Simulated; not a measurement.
`[BH2][GaH][F]` + `N=CCl` → `B/N=C\Cl` + `[F][GaH2]`  (cleavage of the B–Ga bond)

Isolated molecules relaxed with PBE0-D4/def2-TZVP; ΔE leaves out vibrations. CBS: MP2 limit from def2 TZ/QZ plus the TZ coupled-cluster correction, frozen cores. This one scheme is used for every species. DFT in def2-TZVPP. For Ga outer-core shells are correlated without core-valence functions, which leaves a few kJ/mol of doubt a bond. Scalar relativity is left out up to krypton. Each species was taken in one conformer, which may not be the lowest.

| level | ΔE (kJ/mol) |
| --- | --- |
| PBE-D4 | -147.6 |
| PBE0 | -140.1 |
| r2SCANh | -145.2 |
| RPA@PBE/def2-TZVPP | -121.8 |
| CCSD(T)/def2-SVP | -148.2 |
| CCSD/def2-TZVPP | -126.8 |
| HF/def2-QZVPP | -125.4 |
| CCSD/CBS(def2) | -124.4 |

Q: What does CCSD(T)/CBS give? (Best estimate.)

A: Computed: -127.7 kJ/mol. The listed levels differ from it by -19.9, -12.4, -17.5, 5.9, -20.5, 0.9, 2.3, 3.3 kJ/mol.

Largest T1 diagnostic among the species: 0.014.

From PBE to PBE0 (25 % exact exchange), in def2-TZVPP and without D4, ΔE moves by +6.9 kJ/mol. Leaving LDA and LC-ωPBE aside and taking each functional with its dispersion term where it has one, the values, not all of them listed here, spread over 19.3 kJ/mol, from BLYP-D4 to ωB97X-V. LDA lies −20.1 kJ/mol from PBE without D4.

CCSD(T)/CBS has its own doubt, a few kJ/mol and more with outer-core shells, so smaller differences from it don't rank the levels.

Wall-clock times of runs on species here (4 to 7 atoms): BLYP-D4/def2-TZVPP single point (4 runs), 1 to 2.3 s each; PBE0-D4/def2-TZVPP single point (4 runs), 1.2 to 2.5 s each; PBE0-D4/def2-TZVP relaxation (4 runs), 9.5 to 25 s each; PBE0-D4/def2-TZVP vibrational analysis (4 runs), 27 to 62 s each. They ran on 2 threads of various Arm Neoverse and Intel Xeon processors (where recorded). Some hosts were shared, so the times are rough. The program was a development build.
